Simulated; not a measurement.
Gas-phase electronic energies from the program, PBE0-D4/def2-TZVP geometries. CBS: MP2 limit from def2 TZ/QZ plus the TZ coupled-cluster correction, frozen cores. This one scheme is used for every species. DFT in def2-TZVPP. B3LYP here is the variant with VWN-RPA as its local correlation; programs differ in this. HSE06 is defined as in plane-wave codes. One conformer a species, not always the lowest.

Consider the substitution at a C–N bond: `NC1C[SiH2]1` + H₂S → `SC1C[SiH2]1` + NH₃.

`NC1C[SiH2]1`:

```xyz
11

N    -0.051   -1.081   -1.194
C    -0.203   -0.543    0.131
C     0.958    0.355    0.593
Si   -0.628    1.261    0.310
H    -0.940   -1.365   -1.583
H     0.567   -1.885   -1.196
H    -0.568   -1.210    0.917
H     1.331    0.198    1.600
H     1.741    0.486   -0.147
H    -1.426    1.700    1.475
H    -0.780    2.083   -0.906
```

H₂S:

Cartesian coordinates in Å:
```
S 0.502 0.231 0.280
H 0.022 -1.010 0.108
H -0.524 0.778 -0.388
```

`SC1C[SiH2]1`:

Cartesian coordinates in Å:
```
S -0.678 -1.271 1.556
C 0.286 -0.051 0.680
C -0.555 1.045 -0.013
Si 0.375 -0.045 -1.174
H 0.033 -2.362 1.229
H 1.135 0.328 1.242
H -0.227 2.066 0.154
H -1.631 0.926 0.059
H -0.335 -1.109 -1.911
H 1.598 0.474 -1.821
```

NH₃:

```xyz
4

N    -0.034    0.102    0.261
H     0.734    0.553   -0.222
H     0.162   -0.891    0.268
H    -0.862    0.237   -0.307
```

**Question.** Is it downhill or uphill in electronic energy at CCSD(T)/CBS, and by how much? (Best estimate.)

**Answer.** The program gave: Downhill: ΔE = -7.7 kcal/mol.

**Question.** What do these levels give: LDA (SPW92), B3LYP-D4, HSE06-D4, ωB97X-V, PBE, BLYP, r2SCAN, PBE0, r2SCAN0, BHLYP, SCS-MP2/def2-TZVPP, HF/CBS(def2)? (Estimate.)

**Answer.** The calculation gave: LDA (SPW92) -5.2, B3LYP-D4 -6.7, HSE06-D4 -7.0, ωB97X-V -6.4, PBE -6.5, BLYP -5.8, r2SCAN -7.0, PBE0 -6.5, r2SCAN0 -6.9, BHLYP -5.7, SCS-MP2/def2-TZVPP -7.5, HF/CBS(def2) -5.4 kcal/mol.

**Question.** What do rigid-rotor, harmonic-oscillator terms from PBE0-D4/def2-TZVP frequencies (298.15 K, 1 bar) make of the CCSD(T)/CBS value? (An estimate is asked.)

**Answer.** Computed: ΔZPE = +1.0 kcal/mol, ΔH = -6.5 kcal/mol, ΔS = 0 J/(mol·K), ΔG = -6.5 kcal/mol.

Largest T1 diagnostic among the species: 0.012.

The D4 term adds −0.9 kcal/mol with B3LYP and −0.4 kcal/mol with PBE0; it sums over pairs of atoms, weighted by their polarisabilities, and B3LYP, whose exchange is more repulsive, gets the larger term. At CCSD(T), def2-SVP lies +5.1 kcal/mol from the extrapolated value and def2-TZVPP +1.0 kcal/mol.

Wall-clock times of runs on species here (3 to 11 atoms): PBE0-D4/def2-TZVPP single point (4 runs), 0.25 to 4.4 s each; CCSD(T)/def2-SVP single point (4 runs), 0.15 to 5 s each; B3LYP-D4/def2-TZVPP single point (4 runs), 0.25 to 7 s each; PBE0-D4/def2-TZVP relaxation (4 runs), 0.6 to 48 s each; CCSD(T)/def2-TZVPP single point (4 runs), 0.3 s to 8.4 min each; PBE0-D4/def2-TZVP vibrational analysis (4 runs), 2.9 s to 3.2 min each. They ran on 2 threads of various AMD EPYC and Arm Neoverse processors (where recorded). Some hosts were shared, and the program was a development build.
